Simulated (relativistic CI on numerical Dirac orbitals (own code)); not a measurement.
## Line list: Electric-dipole lines, Ra76+

Method of calculation: Dirac-Coulomb-Breit CI, separate exchange-only KLI orbitals for each configuration, model QED (radiative potential, 1s self-energy scaled to tabulated hydrogen-like ionisation energies), unscaled Slater integrals (own radial code, finite nucleus).

CI space (outside the closed core [Ne]): 3s2, 3s 3p, 3p2, 3s 3d, 3d2, 3p 3d, 3p 4s, 3d 4s, 3s 4s, 3s 4p, 3s 4d, 3s 4f, 3s 5s, 3s 5p, 4s2, 3s 5d, 3s 5f, 3s 5g, 3s 6s, 3s 6p, 3s 6d. Levels of other configurations are missing.

```tsv
λ vac (Å)	Lower	Upper	A (s⁻¹)	E lower (eV)	E upper (eV)
1.9430	3s 3p 3P°_2 [5]	3s 5d 3D_3 [66]	1.34e+14	1041.10	7422.09
2.0187	3s 3d 3D_1 [9]	3s 5f 3F°_2 [68]	1.60e+14	1307.17	7449.01
2.0255	3s 3d 3D_2 [10]	3s 5f 3F°_3 [69]	1.35e+14	1329.19	7450.25
2.0751	3s 3d 3D_3 [11]	3s 5f 3F°_4 [70]	1.79e+14	1491.88	7466.69
2.0816	3s 3d 1D_2 [13]	3s 5f 1F°_3 [71]	1.71e+14	1513.05	7469.24
2.3463	3s 3p 3P°_0 [2]	3s 4d 3D_1 [44]	1.24e+14	186.73	5470.87
2.3551	3s 3p 3P°_1 [3]	3s 4d 3D_2 [45]	1.82e+14	207.44	5471.96
2.4655	3s2 1S_0 [1]	3s 4p 3P°_1 [39]	9.62e+13	0.00	5028.69
2.7497	3s 3p 3P°_2 [5]	3s 4d 3D_3 [46]	2.53e+14	1041.10	5550.08
2.7771	3s 3p 1P°_1 [6]	3s 4d 1D_2 [47]	2.26e+14	1087.90	5552.47
2.8604	3p2 1D_2 [7]	3s 4f 3F°_3 [49]	1.18e+14	1273.43	5608.01
2.8852	3s 3d 3D_1 [9]	3s 4f 3F°_2 [48]	4.52e+14	1307.17	5604.39
2.8976	3s 3d 3D_2 [10]	3s 4f 3F°_3 [49]	3.79e+14	1329.19	5608.01
2.9899	3s 3d 3D_3 [11]	3s 4f 3F°_4 [50]	5.17e+14	1491.88	5638.63
2.9995	3s 3d 1D_2 [13]	3s 4f 1F°_3 [51]	4.87e+14	1513.05	5646.60
3.1880	3s 3p 3P°_2 [5]	3s 4s 3S_1 [36]	1.05e+14	1041.10	4930.19
6.0551	3s 4p 3P°_2 [42]	3s 5d 3D_3 [66]	4.79e+13	5374.49	7422.09
6.2672	3s 4d 3D_2 [45]	3s 5f 3F°_3 [69]	8.50e+13	5471.96	7450.25
6.2677	3s 4d 3D_1 [44]	3s 5f 3F°_2 [68]	7.73e+13	5470.87	7449.01
6.4684	3s 4d 1D_2 [47]	3s 5f 1F°_3 [71]	8.70e+13	5552.47	7469.24
6.4689	3s 4d 3D_3 [46]	3s 5f 3F°_4 [70]	9.11e+13	5550.08	7466.69
6.6275	3s 4f 3F°_2 [48]	3s 5g 3G_3 [72]	1.41e+14	5604.39	7475.13
6.6391	3s 4f 3F°_3 [49]	3s 5g 3G_4 [73]	1.46e+14	5608.01	7475.48
6.7140	3s 4f 3F°_4 [50]	3s 5g 3G_5 [74]	1.51e+14	5638.63	7485.28
6.7391	3s 4f 1F°_3 [51]	3s 5g 1G_4 [75]	1.46e+14	5646.60	7486.38
11.020	3p 3d 3F°_2 [12]	3d2 3F_2 [27]	7.63e+12	1507.13	2632.19
11.053	3s 3p 3P°_1 [3]	3s 3d 3D_2 [10]	1.50e+13	207.44	1329.19
11.066	3s 3p 3P°_0 [2]	3s 3d 3D_1 [9]	5.47e+12	186.73	1307.17
11.174	3p2 3P_0 [4]	3p 3d 3D°_1 [14]	9.91e+12	443.47	1553.05
11.188	3p 3d 3F°_3 [16]	3d2 1G_4 [31]	6.58e+12	1721.65	2829.81
11.209	3p2 1D_2 [7]	3p 3d 3D°_2 [19]	7.66e+12	1273.43	2379.50
11.264	3s 3p 3P°_2 [5]	3p2 3P_2 [17]	9.70e+12	1041.10	2141.77
11.328	3s 3d 3D_3 [11]	3p 3d 3D°_3 [25]	5.36e+12	1491.88	2586.40
11.349	3s 3p 3P°_0 [2]	3p2 3P_1 [8]	6.05e+12	186.73	1279.24
11.377	3s 3d 1D_2 [13]	3p 3d 1P°_1 [26]	1.00e+13	1513.05	2602.84
11.397	3s2 1S_0 [1]	3s 3p 1P°_1 [6]	1.32e+13	0.00	1087.90
11.489	3p 3d 3D°_1 [14]	3d2 3F_2 [27]	6.91e+12	1553.05	2632.19
11.562	3s 3d 3D_1 [9]	3p 3d 3D°_2 [19]	4.93e+12	1307.17	2379.50
11.668	3s 3d 3D_2 [10]	3p 3d 3F°_3 [20]	1.48e+13	1329.19	2391.77
11.721	3s 3d 3D_3 [11]	3p 3d 3F°_4 [23]	8.90e+12	1491.88	2549.71
11.765	3s 3p 1P°_1 [6]	3p2 3P_2 [17]	9.43e+12	1087.90	2141.77
11.796	3s 3d 1D_2 [13]	3p 3d 3P°_2 [24]	7.29e+12	1513.05	2564.14
27.504	3s 3p 3P°_2 [5]	3s 3d 3D_3 [11]	5.96e+11	1041.10	1491.88
27.885	3p2 3P_2 [17]	3p 3d 3D°_3 [25]	9.95e+11	2141.77	2586.40
27.905	3s 4s 3S_1 [36]	3s 4p 3P°_2 [42]	2.29e+12	4930.19	5374.49
```

Terms are leading LS components. Brackets give the number of a level in order of energy, since labels repeat. The list gives strong lines, with weight on those to low levels, without lines whose two gauges differ by over a factor of 2.5. Levels whose partners in the same complex of configurations lie outside the list can be far off, and so can their lines. Rates are taken at the computed energies, electric ones in the length gauge.

At this charge energies of transitions that change n are usually good to better than 1 %, and those within a shell (Δn = 0) to a few per cent.

(1) From the table, what is the radiative lifetime of 3s 5d 3D_3?

Answers

(1) The listed rates from this level add up to about 1.82e+14 s⁻¹, 98 % of its decay; with all channels τ = 5.41e-15 s.

LS names give the leading component of a level, which can be under half, so a name can repeat, a term be missing and a line seem to break the LS rules.

Cost: the run behind this took 1.3 s of wall time on one thread (processor not recorded).
